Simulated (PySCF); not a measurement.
Frontier orbitals and the lowest excitations

Compound: ZrF4(dth), C₄H₁₀F₄S₂Zr (singlet state).
Cartesian coordinates in Å at the PBE0-D3(BJ)/def2-SVP level; atoms count from 1:
```
atom  x, y, z in Å
Zr1   -1.5929   -1.6030    0.0213
F2    -1.1434   -1.1404    1.8607
F3    -1.1498   -1.1774   -1.8283
S4     1.2554   -1.2709    0.1134
C5     1.8098   -1.4035   -1.5966
C6     1.3885    0.5119    0.4134
C7     0.4837    1.3998   -0.4219
S8    -1.2953    1.2437   -0.1101
C9    -1.4265    1.8130    1.5955
H10    2.8116   -0.9652   -1.7064
H11    1.8631   -2.4797   -1.8104
H12    1.0806   -0.9521   -2.2815
H13    2.4413    0.7968    0.2540
H14    1.1845    0.6258    1.4885
H15    0.5933    1.1905   -1.4965
H16    0.7548    2.4572   -0.2705
H17   -0.9528    1.1017    2.2839
H18   -2.5020    1.8432    1.8171
H19   -1.0111    2.8259    1.6906
F20   -3.4824   -1.3086    0.0468
F21   -1.2972   -3.4927    0.0077
```

The calculation used TDDFT CAM-B3LYP/def2-SVPD, vertical, gas phase, core orbitals frozen in the response, def2 core potentials past Kr in PySCF. Spin–orbit coupling is left out.

Frontier orbitals with the atoms that hold most of them (Löwdin shares over 4%, at most four atoms; ? is withheld):

```csv
orbital,ε (eV),atoms
HOMO-3,-11.34,"S4 24%, S8 23%, C5 8%, C9 8%"
HOMO-2,-10.95,"S8 25%, S4 25%, C7 8%, C6 8%"
HOMO-1,-9.26,"S8 52%, S4 15%, C9 8%, C7 5%"
HOMO,-9.25,"S4 49%, S8 11%, C6 8%, C5 7%"
LUMO,0.23,?
LUMO+1,0.56,"Zr1 24%, S8 12%, S4 12%, C6 5%"
LUMO+2,0.83,"S8 20%, S4 19%, Zr1 18%, C9 5%"
```

Which atoms hold the LUMO, and with what shares?

Zr1 (bonded to 4 F and 2 S) 47%; S4 (bonded to 2 C and Zr) 10%; S8 (bonded to 2 C and Zr) 10%; F20 (bonded to Zr) 6%. By element: zirconium 47%, sulfur 19%, fluorine 6% or more.

How does S1 compare with the orbital gap of 9.48 eV?

S1 is at 6.20 eV (f = 0.034), 3.27 eV below the gap, made of HOMO-1→LUMO (55%), HOMO-1→LUMO+1 (13%), HOMO→LUMO (8%). Without the coupling terms of the response equations the lowest excitation would equal the gap.

For S1 the Löwdin share of zirconium is at most 6% in HOMO-1 and 47% in LUMO.

Next come S2 at 6.26 eV (f 0.0072), HOMO→LUMO (49%), HOMO→LUMO+1 (14%), HOMO-1→LUMO+2 (9%); S3 at 6.72 eV (f 0.059), HOMO→LUMO+2 (25%), HOMO-1→LUMO (20%), HOMO-1→LUMO+3 (14%); S4 at 6.73 eV (f 0.0081), HOMO→LUMO (28%), HOMO-1→LUMO+2 (24%), HOMO→LUMO+3 (11%); S5 at 7.15 eV (f 0.0029), HOMO→LUMO+1 (52%), HOMO-1→LUMO+4 (18%).

Löwdin shares depend on the basis, the more so with diffuse functions.

Time and hardware: the TDDFT CAM-B3LYP/def2-SVPD run behind this (21 atoms in its input) took 1.7 min of wall time on 2 threads of Intel Xeon 6975P-C, with a peak memory of 2.8 GiB. The host was shared with other jobs.
